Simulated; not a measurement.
Results of a calculation; reference values are marked as such.
Question: Neutral uranium, configuration [Rn] 5f3 6d1 7s2. Level of theory: Dirac Kohn-Sham, PBE, spin-unpolarised, spherical densities, finite nucleus; open shells fill j = l - 1/2 first; Fermi nuclear charge, rms radius 5.8571 fm (a radial shooting solver on a logarithmic mesh with Libxc functionals). Some entries of the table are withheld. Estimate them.

| orbital | occ. | eigenvalue (eV) | r(max) (bohr) |
|---|---|---|---|
| 1s1/2 | 2 | -115644.9 | 0.008131 |
| 2s1/2 | 2 | -21599.43 | (1) |
| 2p1/2 | 2 | -20850.28 | 0.03464 |
| 2p3/2 | 4 | -17023.60 | 0.04357 |
| 3s1/2 | 2 | -5451.955 | (2) |
| 3p1/2 | 2 | -5106.200 | 0.1268 |
| 3p3/2 | 4 | -4224.584 | 0.1446 |
| 3d3/2 | 4 | -3668.541 | (3) |
| 3d5/2 | 6 | -3489.601 | (4) |
| 4s1/2 | 2 | (5) | 0.3051 |
| 4p1/2 | 2 | -1231.732 | 0.3009 |
| 4p3/2 | 4 | -1001.916 | 0.3354 |
| 4d3/2 | 4 | -749.9482 | 0.3232 |
| 4d5/2 | 6 | -707.6630 | 0.3331 |
| 4f5/2 | 6 | -376.6216 | 0.2835 |
| 4f7/2 | 8 | -365.6076 | 0.2878 |
| 5s1/2 | 2 | -307.7691 | 0.6347 |
| 5p1/2 | 2 | -246.8014 | 0.6529 |
| 5p3/2 | 4 | -192.5221 | 0.7247 |
| 5d3/2 | 4 | -102.8361 | 0.7840 |
| 5d5/2 | 6 | -94.7873 | 0.8077 |
| 6s1/2 | 2 | -47.1957 | 1.354 |
| 6p1/2 | 2 | -29.6274 | 1.478 |
| 6p3/2 | 4 | -20.8160 | 1.673 |
| 7s1/2 | 2 | -4.1656 | 3.506 |
| 5f5/2 | 3 | -3.3796 | 1.055 |
| 5f7/2 | 0 | -2.5600 | 1.076 |
| 6d3/2 | 1 | -2.5243 | 2.353 |
| 6d5/2 | 0 | -2.0451 | 2.488 |

Answer: 
(1) 2s1/2 r(max) (bohr): 0.04858
(2) 3s1/2 r(max) (bohr): 0.1371
(3) 3d3/2 r(max) (bohr): 0.1112
(4) 3d5/2 r(max) (bohr): 0.1159
(5) 4s1/2 eigenvalue (eV): -1388.513

Run time: the calculation behind this took 0.27 s of wall time on one thread (processor not recorded).
